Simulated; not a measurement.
`CB(F)[SiH2]F` + `[BH2][AlH2]` → `B[SiH2]F` + `C[B](F)[AlH2]`  (redistribution)

Program: an electronic-structure code. Geometries: PBE0-D4/def2-TZVP. ΔE: electronic, gas phase. CCSD(T)/CBS is the MP2 limit (def2-TZVPP, def2-QZVPP) plus CCSD(T) − MP2 in def2-TZVPP, frozen cores. This one scheme is used for every species. DFT in def2-TZVPP. B3LYP here is the variant with VWN-RPA as its local correlation; programs differ in this. Each species was taken in one conformer, which may not be the lowest.

`CB(F)[SiH2]F`:

```xyz
10

C    -0.318    1.318    0.831
B    -0.238   -0.223    0.650
F    -0.589   -1.024    1.655
Si    0.391   -1.155   -1.055
F     0.773   -0.046   -2.159
H    -0.732    1.625    1.794
H     0.686    1.748    0.722
H    -0.904    1.768    0.022
H     1.601   -1.990   -0.821
H    -0.669   -2.022   -1.638
```

`[BH2][AlH2]`:

Cartesian coordinates in Å:
```
B 0.715 0.538 -0.663
Al -0.643 -0.484 0.596
H 0.540 0.665 -1.844
H 1.727 1.042 -0.258
H -1.842 0.288 1.308
H -0.497 -2.049 0.861
```

`B[SiH2]F`:

Cartesian coordinates in Å:
```
B -0.769 0.804 -0.460
Si 0.507 -0.533 0.303
F 0.182 -2.048 -0.121
H -1.688 0.524 -1.168
H -0.602 1.959 -0.192
H 0.478 -0.474 1.792
H 1.893 -0.232 -0.155
```

`C[B](F)[AlH2]`:

```xyz
9

C     0.825   -1.050    0.611
B    -0.079    0.225    0.607
F    -0.363    0.770    1.798
Al   -0.943    1.172   -1.141
H     0.206   -1.913    0.329
H     1.611   -0.996   -0.150
H     1.278   -1.260    1.584
H    -0.181    2.338   -1.914
H    -2.354    0.713   -1.724
```

| level | ΔE (kJ/mol) | difference from CCSD(T)/CBS |
| --- | --- | --- |
| r2SCAN-D4 | 8.9 | 1.6 |
| PBE0-D4 | 7.8 | 0.5 |
| B3LYP-D4 | 7.8 | 0.5 |
| ωB97X-V | 7.9 | 0.6 |
| ωB97M-V | 7.6 | 0.3 |
| B2PLYP | 6.7 | -0.6 |
| r2SCAN | 8.6 | 1.3 |
| PBE0 | 7.0 | -0.3 |
| B3LYP | 6.5 | -0.8 |
| MP2/def2-TZVPP | 7.2 | -0.1 |
| CCSD/def2-TZVPP | 7.8 | 0.5 |
| CCSD(T)/def2-TZVPP | 7.6 | 0.3 |
| HF/def2-QZVPP | 7.3 | 0.0 |
| SCS-MP2/def2-QZVPP | 6.8 | -0.5 |
| HF/CBS(def2) | 7.3 | 0.0 |
| MP2/CBS(def2) | 6.9 | -0.4 |
| CCSD(T)/CBS | 7.3 | 0 |

Largest T1 diagnostic among the species: 0.013.

CCSD(T)/CBS has its own doubt, a few kJ/mol and more with outer-core shells, so smaller differences from it don't rank the levels.

Wall times of runs on species here (6 to 10 atoms): PBE0-D4/def2-TZVPP single point (4 runs), 0.65 to 3.3 s each on 2 to 4 threads; B3LYP-D4/def2-TZVPP single point (4 runs), 1 to 4.7 s each on 2 to 4 threads; wB97X-V/def2-TZVPP single point (4 runs), 2 to 9 s each on 2 to 4 threads; MP2/def2-QZVPP single point (3 runs), 6.5 to 20 s each on 2 to 4 threads; PBE0-D4/def2-TZVP relaxation (4 runs), 3.6 s to 2.2 min each on 2 to 4 threads; CCSD(T)/def2-QZVPP single point, 3.7 min on 2 threads. They ran on Arm Neoverse V1 or Intel Xeon Platinum 8488C. The hosts were shared, so the times are rough. The program was a development build.
